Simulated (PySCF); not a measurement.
Two species compared at the same levels of theory.

First species: C4H12N2P (charge +1).
InChI=1S/C4H11N2P/c1-5-3-4-6(2)7-5/h7H,3-4H2,1-2H3/p+1

Second species: C2H6OSSi.
Z-matrix (Å and degrees, GFN2-xTB geometry), rows numbered from 1:
```
C 
C   1  1.3233
Si  2  1.8760  1  124.66
O   3  1.6180  2  106.29  1   149.50
S   3  2.1693  2  110.71  1   -94.84
H   1  1.0785  2  121.93  3    -0.78
H   1  1.0791  2  122.44  3   179.42
H   2  1.0835  1  118.67  3  -179.35
H   3  1.4575  2  114.56  1    25.54
H   4  0.9537  3  122.17  2   151.08
H   5  1.3213  3   96.52  2    58.31
```

Levels: CAM-B3LYP/def2-SVPD for HOMO energy, LUMO energy, HOMO–LUMO gap and static isotropic polarisability; TDDFT CAM-B3LYP/def2-SVPD for lowest singlet excitation; TDA CAM-B3LYP/def2-SVPD for lowest triplet excitation (Tamm–Dancoff). Geometries: GFN2-xTB. Each species is one conformer at its optimised geometry, gas phase, non-relativistic unless stated; the electronic structure was computed with PySCF and density fitting.

The conformers computed, where there is a choice (atom-mapped SMILES and torsion angles):
- `[CH2:1]=[CH:2][Si@@H:3]([OH:4])[SH:5]`: C1–C2–Si3–O4 150°, H–O4–Si3–C2 151°, H–S5–Si3–C2 58°

The conformers of `CN1CCN(C)[PH2+]1` aren't listed.

```
                                property   column X  column Y
                             HOMO energy  -13.11 eV  -8.59 eV
                             LUMO energy   -4.15 eV   0.30 eV
                           HOMO–LUMO gap    8.96 eV   8.89 eV
               lowest singlet excitation    5.42 eV   5.70 eV
lowest triplet excitation (Tamm–Dancoff)    5.07 eV   4.28 eV
         static isotropic polarisability    77.5 au   75.0 au
```

Question: Which column belongs to which species?

Answer: Column X is the first species and column Y the second. The first has 19 atoms and 64 electrons, the second 11 and 56; their charges are +1 and 0, their HOMO energies -13.11 eV and -8.59 eV.

Question: How does each property change from the first species to the second?

Answer: HOMO energy +4.52 eV; LUMO energy +4.45 eV; HOMO–LUMO gap -0.07 eV; lowest singlet excitation +0.28 eV; lowest triplet excitation (Tamm–Dancoff) -0.79 eV; static isotropic polarisability -2.5 au.

On the first: No computed singlet falls in the visible range (750 to 380 nm, 1.65 to 3.26 eV); S1 lies 2.16 eV above its blue end. The 8 singlets span 5.42 to 8.43 eV, and their oscillator strengths add up to 0.15.

On the second: S1 lies 3.19 eV below the HOMO–LUMO gap; its leading configuration is HOMO→LUMO, weight 0.76. The polarisability is 11.11 Å³ as a volume (1 au = 0.148185 Å³), or 1.34 au for each of the 56 electrons.

Cost: of two timed runs behind this (TDDFT CAM-B3LYP/def2-SVPD; inputs of 11 to 19 atoms), the shorter took 55 s of wall time and the longer 1.7 min, on one thread of Arm Neoverse N1 or Intel Xeon at 2.5 GHz. The hosts were shared, so the times are rough.
